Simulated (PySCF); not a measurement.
Static response to an electric field

RuCp(CO)2(eta1-allyl), C10H10O2Ru (singlet state).
Cartesian coordinates in Å at the PBE0-D3(BJ)/def2-SVP level; atoms count from 1:
```
atom  x, y, z in Å
Ru1    0.2057    0.5440    0.2600
C2     0.1013    1.7237    2.1967
C3     1.1750    0.8053    2.2876
C4     0.6360   -0.5238    2.2032
C5    -0.7752   -0.4064    2.0759
C6    -1.1144    0.9717    2.0537
H7     0.1818    2.8086    2.2398
H8     2.2268    1.0594    2.4108
H9     1.1974   -1.4539    2.2672
H10   -1.4752   -1.2347    1.9776
H11   -2.1193    1.3836    1.9805
C12    1.7332    0.2333   -0.7386
O13    2.7050    0.0420   -1.3179
C14   -0.3684    1.8244   -0.9472
O15   -0.7282    2.6496   -1.6616
C16   -0.7845   -0.9625   -0.9031
C17   -0.6108   -0.8792   -2.3694
C18    0.1440   -1.6883   -3.1223
H19   -1.8480   -0.8534   -0.6373
H20   -0.4200   -1.9294   -0.5226
H21   -1.1439   -0.0604   -2.8715
H22    0.7055   -2.5191   -2.6813
H23    0.2335   -1.5448   -4.2020
```

Level: PBE0/def2-SVPD (PySCF), static field, nuclei fixed, core orbitals frozen in the response. The polarisability tensor in these axes (au):

```
x   132.93  -8.19  -6.16
y    -8.19 142.17  15.25
z    -6.16  15.25 188.09
```

Question: What are the eigenvalues, a third of the trace, and Δα (Δα² = ½Σ(αi − αj)² over the three pairs)?

Answer: Principal values 128.03, 141.33 and 193.83 au; mean 154.40 au = 22.88 Å³ = 25.46 × 10⁻⁴⁰ C²·m²/J; Δα = 60.26 au (39 % of the mean).

Question: What is the dipole moment, and where does it point?

Answer: (-0.63, -0.05, 3.93) D, 3.98 D in size, pointing from the negative to the positive side. Measured along this direction, the outermost atoms are H23 at the negative end and H11, H10, C6 and C5 at the positive end.

Question: In TDDFT the mean static polarisability is Σ f/ω² over all singlet excitations (ω in hartree). How much of it do the 10 lowest give? Their energies (eV) and oscillator strengths: 4.20, 0.0004; 4.39, 0.0018; 4.46, 0.0081; 4.58, 0.0894; 4.92, 0.0016; 5.04, 0.1233; 5.08, 0.0240; 5.20, 0.0359; 5.21, 0.0058; 5.26, 0.0047.

Answer: They add up to 9.14 au, 5.9 % of the 154.40 au; the largest single term is 3.60 au, from the state at 5.04 eV. Terms in order: 0.02, 0.07, 0.30, 3.15, 0.05, 3.60, 0.69, 0.98, 0.16, 0.13 au. Higher excitations give the rest. The strengths listed sum to 0.295.

Question: What would n − 1 = 2πNα be for an ideal gas of these molecules at 273.15 K and 1 atm, electronic part alone?

Answer: N = p/kT = 2.6868 × 10¹⁹ cm⁻³, so n − 1 = 2π × N × 22.88 × 10⁻²⁴ cm³ = 3862 × 10⁻⁶ at long wavelengths, for an ideal gas.

Question: Along which axes do the principal values lie, and how far do the nuclei extend along each?

Answer: Largest value along (-0.14, 0.30, 0.94), where the nuclei span 7.40 Å; middle along (-0.53, 0.79, -0.33), 5.52 Å; least along (0.84, 0.54, -0.05), 4.37 Å. The response follows the extents in order.

Question: What depolarisation ratio follows for Rayleigh scattering of linearly polarised light, taking the static tensor?

Answer: ρ = 3Δα²/(45ᾱ² + 4Δα²) = 10894.4/(1072727 + 14525.9) = 0.01.

Isolated species at its PBE0-D3(BJ)/def2-SVP geometry, gas phase. Atoms past krypton carry effective core potentials; spin–orbit coupling is left out.

The run behind these numbers computed excited states as well. Hardware: 2 threads, AMD EPYC 7571 (x86_64), shared host with 64 logical CPUs at a one-minute load of 63. Cost: 5.9 min wall, 12 min CPU (with the writing of density and orbital grids), 2.6 GiB resident at most.
